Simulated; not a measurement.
`O=C=N[SiH2]O` + `Cl[SiH2][S][GeH3]` → `O[SiH2][S][GeH3]` + `O=C=N[SiH2]Cl`  (redistribution)

Program: an electronic-structure code. Geometries: PBE0-D4/def2-TZVP. ΔE: electronic, gas phase. CBS: MP2 limit from def2 TZ/QZ plus the TZ coupled-cluster correction, frozen cores. This one scheme is used for every species. Functionals use def2-TZVPP. B3LYP here is the variant with VWN-RPA as its local correlation; programs differ in this. For Ge outer-core shells are correlated without core-valence functions, which leaves a few kJ/mol of doubt a bond. Scalar relativity is left out up to krypton. Each species was taken in one conformer, which may not be the lowest.

Question: Is it downhill or uphill in electronic energy at CCSD(T)/CBS, and by how much? (Estimate.)

Answer: The calculation gave: Uphill: ΔE = +0.7 kcal/mol.

Question: What do these levels give: ωB97X-V, PBE, B3LYP, MP2/def2-TZVPP, CCSD/def2-TZVPP, HF/CBS(def2)? (Best estimate.)

Answer: the program gave: ωB97X-V 0.4, PBE 0.4, B3LYP 0.4, MP2/def2-TZVPP 0.7, CCSD/def2-TZVPP 0.6, HF/CBS(def2) 0.5 kcal/mol.

Largest T1 diagnostic among the species: 0.015.

Wall times of runs on species here (7 to 10 atoms): PBE0-D4/def2-TZVPP single point (4 runs), 1.2 to 5.5 s each; PBE0-D4/def2-TZVP vibrational analysis (3 runs), 1.9 to 3 min each. They ran on 2 to 4 threads of AMD EPYC 9R45 or Intel Xeon Platinum 8259CL (where recorded). Some hosts were shared, so the times are rough. The program was a development build.
